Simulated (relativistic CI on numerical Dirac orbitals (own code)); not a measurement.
A reference radial Dirac CI calculation of Og III gave the lowest total energy -54638.15597 Ha in 36 SCF steps, from this input:

```
atom Og  Z=118  charge=2  electrons=116
nucleus A=295  rms_radius_fm=6.1352
hamiltonian dirac-coulomb  breit=on  qed=on  c_scale=1
orbitals kli  potential=per-configuration
slater_scale 1
correlation none
mixing on
grid step=0.0125 r_max=131.3
scf mixing=0.4 start=green max_iterations=150 tolerance=2e-08 node_fill=0.05
configurations
  [Rn] 5f14 6d10 7s2 7p4
  [Rn] 5f14 6d10 7s2 7p3 7d
  [Rn] 5f14 6d10 7s2 7p3 8s
end
```

One setting was then changed (and the iteration limit cut to 70), and the output read:

```
SCF 1: [Rn] 5f14 6d10 7s2 7p4
 iter      energy (Ha)   residual   last orbital (Ha)
    1    -54734.649023   3.72e+00     -1.43264
    2    -54794.889372   1.77e+00     -0.96899
    3    -54803.803739   6.30e-01     -0.87864
    4    -54805.141443   8.46e-02     -0.90769
    5    -54805.148401   3.17e-02     -0.89739
    6    -54805.154443   1.06e-02     -0.89023
    7    -54805.157946   2.79e-03     -0.89369
    8    -54805.157346   1.77e-04     -0.89291
    9    -54805.157395   9.97e-05     -0.89288
   10    -54805.157415   1.81e-06     -0.89292
   11    -54805.157415   7.10e-07     -0.89292
   12    -54805.157415   8.78e-09     -0.89292
SCF 2: [Rn] 5f14 6d10 7s2 7p3 7d
 iter      energy (Ha)   residual   last orbital (Ha)
    1    -54734.649197   3.72e+00     -0.68906
    2    -54794.324183   1.77e+00     -0.49613
    3    -54803.241253   6.32e-01     -0.46431
    4    -54804.576971   7.87e-02     -0.47505
    5    -54804.582850   3.24e-02     -0.47116
    6    -54804.589373   1.11e-02     -0.46775
    7    -54804.592857   2.53e-03     -0.46908
    8    -54804.592443   2.84e-04     -0.46882
    9    -54804.592380   1.44e-04     -0.46876
   10    -54804.592410   6.81e-07     -0.46878
   11    -54804.592410   8.26e-07     -0.46878
   12    -54804.592410   6.43e-09     -0.46878
SCF 3: [Rn] 5f14 6d10 7s2 7p3 8s
 iter      energy (Ha)   residual   last orbital (Ha)
    1    -54734.946471   3.71e+00     -0.76553
    2    -54794.414828   1.77e+00     -0.60706
    3    -54803.359059   6.28e-01     -0.57391
    4    -54804.683380   7.94e-02     -0.58455
    5    -54804.688984   3.18e-02     -0.58077
    6    -54804.694785   1.15e-02     -0.57737
    7    -54804.698609   3.34e-03     -0.57876
    8    -54804.698019   3.77e-04     -0.57845
    9    -54804.697932   1.49e-04     -0.57838
   10    -54804.697965   7.29e-07     -0.57840
   11    -54804.697965   8.76e-07     -0.57840
   12    -54804.697965   6.00e-09     -0.57840
orbital energies (Ha): 6s -8.7783  6p1/2 -7.0451  6p3/2 -4.3327  6d3/2 -2.2247  6d5/2 -1.9708  7s -1.7613  7p1/2 -1.2890  7p3/2 -0.8929
configuration averages (Ha): Dirac-Coulomb, Breit, QED
  7p4                         -54805.157415   98.989427   68.343226
  7p3 7d                      -54804.592410   98.987467   68.342867
  7p3 8s                      -54804.697965   98.988071   68.343686
levels: no., configuration, term, J, E (cm-1), weight
   1 7p4                    3P   2                0.0  0.71
   2 7p4                    1S   0            12964.8  0.61
   3 7p3 8s                 3P*  2            65312.6  0.46
   4 7p3 8s                 1P*  1            68950.0  0.27
   5 7p3 7d                 3D*  2            83293.3  0.34
   6 7p3 7d                 3F*  3            86056.8  0.28
   7 7p3 7d                 3F*  4            86700.2  0.48
   8 7p3 7d                 3P*  0            87672.1  0.58
   9 7p3 7d                 3P*  1            88257.3  0.32
  10 7p3 7d                 3D*  2            91846.1  0.32
  11 7p4                    3P   1            92412.6  1.00
  12 7p4                    1D   2            98426.2  0.71
  13 7p3 7d                 3D*  3           100617.8  0.38
  14 7p3 7d                 3D*  1           105435.4  0.42
lowest total energy -54638.123413 Ha
warning: orbitals of one symmetry overlap by 1.5e-05
end: converged
```

Question: Which setting was changed?
A. configuration list
B. charge
C. start potential
D. grid step

Answer: D. The grid step 0.08. This setting is bad on purpose; its numbers may not be properties of the ion.
